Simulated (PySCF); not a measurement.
[Dy(CO3)]+ at several levels of theory

Computed with PySCF 2.14.0 (density fitting, no spin-orbit coupling) at the geometry relaxed with PBE0:

```xyz
5
[Dy(CO3)]+ (singlet in the valence; each metal's 4f electrons, 9 of them, lie in its core potential, out of spins and levels)
Dy    0.0000    0.0000   -0.3984
O     1.0996    0.0000    1.2778
O    -1.0996    0.0000    1.2778
C     0.0000    0.0000    2.1127
O     0.0000    0.0000    3.2856
```

| level | basis | state | HOMO (eV) | gap (eV) | charge on Dy1 (e) | population of f-type functions on Dy1 (polarisation alone where 4f lies in the core) | dipole about the centre of mass (D) | largest force component (eV/Å) |
| --- | --- | --- | --- | --- | --- | --- | --- | --- |
| PBE0 | Dy lcecp-1-SVP with ECP55, O def2-SVP, C def2-SVP | singlet | -12.57 | 4.27 | 1.47 | 0.07 | 10.49 | 0.01 |
| PBE0 | Dy lcecp-1-TZVP with ECP55, O def2-TZVP, C def2-TZVP | singlet | -12.52 | 4.29 | 1.71 | 0.07 | 10.69 | 0.42 |

In the lcecp rows the 4f levels are missing from HOMO and gap, and the state counts the valence alone.

Charges are Mulliken's, which hang on the basis. The relaxation used the grid (50, 194), these runs (75, 302) or, all-electron (x2c bases, spin-free X2C Hamiltonian), (99, 590).

Problem. A further run in the first row's basis gives HOMO (eV) -11.65, gap (eV) 3.14, charge on Dy1 (e) 1.45, population of f-type functions on Dy1 (polarisation alone where 4f lies in the core) 0.07, dipole about the centre of mass (D) 10.18, largest force component (eV/Å) 0.72. Which level was it?
A. TPSSh
B. B3LYP

Solution. A. The others give HOMO -12.28 eV (B3LYP).

An lcecp potential fixes the number of 4f electrons, so in runs with it no electron can move into or out of that shell.

Cost: one of the runs behind this, made with PySCF (5 atoms in its input), took 3.3 s of wall time on 2 threads of Arm Neoverse V1. The host was shared with other jobs, which can slow a run.
